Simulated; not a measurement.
The numbers below are computed, except where a source is named.
All-electron atom: Ce II in [Xe] 4f1 5d2. Level of theory: non-relativistic Kohn-Sham, r2SCAN, spin-polarised, spherical densities, point nucleus; open shells are filled with parallel spins first (spin-orbit coupling, left out, can overturn this in heavy ions); meta-GGA in the generalised Kohn-Sham scheme; relativity is left out, which matters for an element this heavy (a radial shooting solver on a logarithmic mesh with Libxc functionals).

Normalised radial functions P(r) = r R(r), r in bohr:

```
   r/bohr * 5s down, o 5p up, + 6s up (the largest magnitude, 0.93, reaches the edge; | marks zero, & curves that meet)
 0.001173                             &*
 0.001376                             &*
 0.001602                             &*
 0.001865                             &*
 0.002171                             o&
 0.002527                             o+*
 0.002942                             o+*
 0.003453                             o+*
  0.00402                             o+*
 0.004679                             o+ *
 0.005448                             o+ *
 0.006342                             o+ *
 0.007383                             o+ *
 0.008664                             |&  *
  0.01009                             |&  *
  0.01174                             |&  *
  0.01367                             |&  *
  0.01591                             |+o *
  0.01853                             |+o *
  0.02174                             |+ &
  0.02531                             |+*o
  0.02946                             +*  o
   0.0343                             &    o
  0.03993                           *+|    o
  0.04686                          * +|     o
  0.05455                        *  + |     o
  0.06351                       *   + |     o
  0.07393                      *    + |    o
  0.08607                       *   + |   o
   0.1002                        *  + | o
   0.1176                           *&|
   0.1369                         o   |+*
   0.1594                       o     | +  *
   0.1855                     o       |  +    *
    0.216                     o       |  +      *
   0.2514                      o      |  +     *
   0.2951                          o  | +  *
   0.3435                            &| o
   0.3999                     *    +  |      o
   0.4655                *       +    |          o
    0.542              *         +    |            o
    0.636                  *      +   |          o
   0.7404                         *  +|    o
   0.8619                          o  |  +  *
    1.003                  o          |     +         *
    1.168          o                  |       +              *
     1.36     o                       |       +                  *
    1.596    o                        |    +                    *
    1.858      o                      |+                     *
    2.163         o               +   |                *
    2.518              o     +        |          *
    2.931               +   o         |      *
    3.412             +         o     |  *
    4.005             +            o  |*
    4.662              +             o|*
    5.427                 +          o*
    6.318                     +       &
    7.355                        +    &
    8.563                          +  &
    10.05                            +&
     11.7                             &
    13.62                             &
```

5s down: eigenvalue -40.741 eV, 4 radial nodes at r = 0.0335, 0.128, 0.332, 0.789 bohr, <r> = 1.60 bohr, 90 % of the charge inside 2.30 bohr. 5p up: eigenvalue -27.662 eV, 3 radial nodes at r = 0.111, 0.325, 0.823 bohr, <r> = 1.81 bohr, 90 % of the charge inside 2.64 bohr. 6s up (empty): eigenvalue -7.005 eV, 5 radial nodes at r = 0.0335, 0.128, 0.330, 0.768, 1.91 bohr, <r> = 4.27 bohr, 90 % of the charge inside 6.17 bohr.

Run time: the run behind this took 0.23 s on one thread (processor not recorded).
